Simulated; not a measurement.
**Ligand exchange: C2H3BrF2 + GeH(CH3)3 → C2H4F2 + Ge(CH3)3Br**

Species: C2H3BrF2 `FCC(F)Br`, singlet; GeH(CH3)3, singlet; C2H4F2 `FCCF`, singlet; Ge(CH3)3Br, singlet. The partners trade Br for H: C–Br and Ge–H bonds give way to C–H and Ge–Br.

Shapes, held fixed at every level: PBE0-D4/def2-TZVP. Flexible molecules stand in one conformer, not always the lowest. Programs: an electronic-structure code. Electronic energies: no zero-point or thermal term.

```
              level                    kind  ΔE (kJ/mol)  less CCSD(T)/def2-TZVPP
  PBE-D4/def2-TZVPP                     GGA       -154.4                     +6.4
B3LYP-D4/def2-TZVPP           global hybrid       -163.3                     -2.5
 wB97X-V/def2-TZVPP  range-separated hybrid       -162.3                     -1.5
  B2PLYP/def2-TZVPP           double hybrid       -163.5                     -2.7
     MP2/def2-TZVPP     perturbation theory       -166.4                     -5.6
    CCSD/def2-TZVPP   coupled cluster or CI       -163.9                     -3.1
 CCSD(T)/def2-TZVPP   coupled cluster or CI       -160.8                      0.0
```

The highest level, CCSD(T)/def2-TZVPP, gives ΔE = -160.8 kJ/mol; the levels span -166.4 to -154.4. The column of differences is taken from that level and isn't an error. No measured value is set beside it here. Relativity is left out for Br, Ge. Outer-core shells of Br, Ge are correlated, in sets that cover them unevenly.

Run times: 23 timed runs behind this (inputs of 8 to 14 atoms) took 0.9 s to 2.8 min of wall time each (median 6 s), on 2 to 4 threads of various AMD EPYC, Arm Neoverse and Intel Xeon processors, plus one NVIDIA H100 GPU for 6 of the runs. The hosts and some GPUs were shared, so the times are rough. The program was a development build.
